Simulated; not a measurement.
Gas-phase electronic energies from the program, PBE0-D4/def2-TZVP geometries. CBS: MP2 limit from def2 TZ/QZ plus the TZ coupled-cluster correction, frozen cores. This one scheme is used for every species. def2 core potentials past Kr. For Sb outer-core shells are correlated without core-valence functions, which leaves a few kJ/mol of doubt a bond. One conformer a species, not always the lowest.

Reaction (substitution at a C–O bond): `NC[O][SbH2]` + `N=CS` → `NC/N=C/S` + `[OH][SbH2]`

```json
{"species": "`NC[O][SbH2]`", "CCSD(T)/CBS(def2) energy (Eh)": "-411.53245"}
{"species": "`N=CS`", "CCSD(T)/CBS(def2) energy (Eh)": "-492.30610"}
{"species": "`NC/N=C/S`", "CCSD(T)/CBS(def2) energy (Eh)": "-586.86213"}
{"species": "`[OH][SbH2]`", "CCSD(T)/CBS(def2) energy (Eh)": "-316.98030"}
```

**Question.** Work out ΔE.

**Answer.** ΔE = (-586.86213) + (-316.98030) − (-411.53245) − (-492.30610) = -0.00388 Eh = -2.4 kcal/mol.

Largest T1 diagnostic among the species: 0.014.

The D4 term adds +1.1 kcal/mol with B3LYP and +0.5 kcal/mol with PBE0; it sums over pairs of atoms, weighted by their polarisabilities, and B3LYP, whose exchange is more repulsive, gets the larger term.

B3LYP here is the variant with VWN-RPA as its local correlation; programs differ in this.

Wall times of runs on species here (5 to 11 atoms): PBE0-D4/def2-TZVP relaxation (4 runs), 8.5 to 24 s each; PBE0-D4/def2-TZVP vibrational analysis (3 runs), 27 s to 2.1 min each. They ran on 2 to 4 threads of various AMD EPYC and Arm Neoverse processors (where recorded). Some hosts were shared, and the program was a development build.
